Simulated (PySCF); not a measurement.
A mixed set of molecules. Theory: TDDFT PBE0/def2-SVPD, vertical, gas phase, core orbitals frozen in the response in PySCF. Geometries: GFN2-xTB; one conformer of each isolated species. Triplets are in the Tamm–Dancoff approximation. Ions are computed without counter-ions or solvent.

Question: Rank by computed S1–T1 gap, lowest first.
A. `[H]/N=C(/C)CC#N`
B. `C=C/N=C\N=C`
C. `C#C[SiH2]O[SiH2]CCl`
D. `Cc1ncc[nH]1`
E. `C#CCNC[SiH2]C#N`
F. `[P+](C)(P)(C)C`

Answer: E (0.29 eV), B (0.70 eV), A (0.83 eV), C (0.98 eV), D (1.35 eV), F (1.49 eV).

```csv
SMILES,S1−T1 (eV),S1 (eV),T1 (eV),S1 mainly,T1 mainly,f(S1)
C#CCNC[SiH2]C#N,0.29,5.20,4.91,H→L (96%),H→L (86%),0.021
C=C/N=C\N=C,0.70,3.45,2.74,H→L (90%),H→L (87%),0.032
[H]/N=C(/C)CC#N,0.83,5.27,4.45,H→L (95%),H→L (92%),0.001
C#C[SiH2]O[SiH2]CCl,0.98,5.90,4.92,H-1→L (70%),H-2→L (25%),0.000
Cc1ncc[nH]1,1.35,5.80,4.45,H→L (98%),H→L+1 (93%),0.004
C[P+](C)(C)P,1.49,6.85,5.36,H→L (91%),H→L (96%),0.114
```

H and L stand for HOMO and LUMO. For `C#C[SiH2]O[SiH2]CCl` and `Cc1ncc[nH]1` the leading configurations of S1 and T1 differ. Singlets come from full response and triplets from the Tamm–Dancoff approximation.

Time and hardware: 6 timed runs behind this (TDDFT PBE0/def2-SVPD; inputs of 12 to 16 atoms) took 18 to 78 s of wall time each (median 40 s), on one thread of various AMD EPYC and Arm Neoverse processors (where recorded). Some hosts were shared, so the times are rough.
